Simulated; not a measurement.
Cost and result up the ladder for Si₃C₅ (8 atoms). The state is a singlet with charge 0. Geometry: PBE-D4/def2-SVP.

Cartesian coordinates in Å:
```
Si -1.646 -2.080 -0.838
Si 1.682 0.068 2.247
Si -0.623 1.413 -1.805
C 0.507 -0.460 1.003
C 0.462 1.484 -0.374
C -0.427 -0.996 0.092
C -0.929 -0.360 -1.023
C 0.974 0.931 0.698
```

The program on 4 threads of Arm Neoverse V1 on a shared host. Times are rough, and most runs start from the orbitals of an earlier one. PBE0-D4/def2-TZVP serves as the yardstick here, not as an exact answer. Differences are given only for rows in sets of like size (and for xTB, whose basis is part of the method), since another set adds its own error. Binding counts from free atoms at the same level (Si triplet, C triplet; other spins of the atoms weren't run), without zero-point energy or a counterpoise term.

LC-ωPBE has ω = 0.4 bohr⁻¹. Correlated methods freeze 20 core orbitals. The rows differ in basis, and correlated rows in double-zeta sets carry the largest basis error. Another isomer (singlet) lies 0.39 eV lower at PBE0-D4/def2-TZVP; other spin states weren't run for this one.

Correlated methods converge slowly with the basis, most of all in double-zeta sets.

| level | functions | wall time | binding energy per atom (eV) | difference from PBE0-D4/def2-TZVP (eV) | remarks |
| --- | --- | --- | --- | --- | --- |
| LDA (SPW92)/def2-TZVP | 266 | 2 s | 6.01 | 0.89 | – |
| PBE-D4/def2-TZVP (with forces) | 266 | 4.2 s | 5.34 | 0.22 | – |
| LC-ωPBE/def2-TZVP | 266 | 4.6 s | 4.92 | -0.20 | – |
| r2SCAN-D4/def2-TZVP | 266 | 7 s | 5.07 | -0.05 | – |
| PBE0-D4/def2-TZVP | 266 | 7.5 s | 5.12 | 0.00 | – |
| CCSD(T)/def2-SVP | 124 | 9.5 s | 4.68 | – | large T1 (0.030) |
